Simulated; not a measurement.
The thorium ion Th34+, configuration [Kr] 4d10 4f10 (the NIST ground configuration). Method: non-relativistic Kohn-Sham, LB94 model potential, spin-polarised, spherical densities, point nucleus; open shells are filled with parallel spins first (spin-orbit coupling, left out, can overturn this in heavy ions); relativity is left out, which matters for an element this heavy; computed with a radial shooting solver on a logarithmic mesh with Libxc functionals.

Radial electron density D(r) = 4 pi r^2 rho(r):

r (bohr),D(r) (e/bohr),spin D(r)
0.001217,7.859,-0.0000179
0.001384,9.852,-0.0000224
0.001572,12.30,-0.0000280
0.001787,15.29,-0.0000347
0.002048,19.15,-0.0000435
0.002327,23.53,-0.0000534
0.002645,28.70,-0.0000650
0.00303,35.16,-0.0000795
0.003444,42.17,-0.0000952
0.003914,50.08,-0.000113
0.004449,58.80,-0.000132
0.005097,68.76,-0.000154
0.005793,78.49,-0.000175
0.006584,88.16,-0.000196
0.007483,97.26,-0.000217
0.008573,105.6,-0.000236
0.009744,111.7,-0.000253
0.01107,115.5,-0.000269
0.01259,116.7,-0.000286
0.01442,115.5,-0.000312
0.01639,112.7,-0.000348
0.01863,109.6,-0.000398
0.02134,107.9,-0.000458
0.02426,109.5,-0.000478
0.02757,115.5,-0.000346
0.03133,126.0,0.000217
0.0359,140.3,0.00199
0.0408,153.8,0.00617
0.04637,163.4,0.0156
0.0527,166.3,0.0359
0.06038,161.4,0.0811
0.06862,152.0,0.166
0.07799,143.4,0.327
0.08936,140.8,0.641
0.1016,145.9,1.15
0.1154,154.3,1.97
0.1312,158.1,3.18
0.1503,149.8,4.98
0.1708,130.9,7.09
0.1942,109.4,9.42
0.2207,95.70,11.6
0.2528,94.65,13.2
0.2873,100.6,13.5
0.3266,102.2,12.6
0.3712,91.96,10.5
0.4252,69.09,7.60
0.4833,43.99,4.89
0.5493,23.12,2.71
0.6293,9.300,1.20
0.7153,3.126,0.455
0.8129,0.8201,0.137
0.9239,0.1641,0.0318
1.059,0.02137,0.00483
1.203,0.002225,0.000573
1.367,0.0001590,0.0000456

D(r) has 4 maxima, at r = 0.0126, 0.0519, 0.129, 0.314 bohr, and minima at 0.0215, 0.0872, 0.237 bohr, inside which lie 1.92, 11.55, 31.03 electrons.

The run behind this took 0.18 s of wall time on one thread (processor not recorded).
